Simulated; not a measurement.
`B/C(O)=C/C` + `NCCN` → `CC(N)CN` + `BC(=C)O`  (formal exchange of groups at a C–C bond)

Program: an electronic-structure code. Geometries: PBE0-D4/def2-TZVP. ΔE: electronic, gas phase. CCSD(T)/CBS adds triple-zeta CCSD(T) − MP2 to the extrapolated MP2 energy (def2 sets, frozen cores). Functionals use def2-TZVPP. One conformer a species, not always the lowest.

```tsv
level	ΔE (kJ/mol)
ωB97X-V	3.8
HF/def2-TZVPP	7.1
CCSD(T)/def2-TZVPP	0.6
SCS-MP2/def2-QZVPP	3.1
```

Question: What does CCSD(T)/CBS give? (Estimate.)

Answer: the program gave: +2.5 kJ/mol. The listed levels differ from it by 1.3, 4.6, -1.9, 0.6 kJ/mol.

Largest T1 diagnostic among the species: 0.013.

In def2-TZVPP, CCSD(T) changes the Hartree–Fock value by −6.5 kJ/mol (the triples alone add −0.7 kJ/mol) and MP2 changes it by −5.5 kJ/mol. The D4 term adds −3.7 kJ/mol with B3LYP and −2.0 kJ/mol with PBE0; it sums over pairs of atoms, weighted by their polarisabilities, and B3LYP, whose exchange is more repulsive, gets the larger term.

B3LYP here is the variant with VWN-RPA as its local correlation; programs differ in this.

CCSD(T)/CBS has its own doubt, a few kJ/mol and more with outer-core shells, so smaller differences from it don't rank the levels.

Wall times of runs on species here (9 to 15 atoms): PBE0-D4/def2-TZVPP single point (4 runs), 1.8 to 15 s each; CCSD(T)/def2-TZVPP single point (4 runs), 89 s to 2.8 min each. They ran on 2 to 4 threads of various Arm Neoverse and Intel Xeon processors. The hosts were shared with other jobs. The program was a development build.
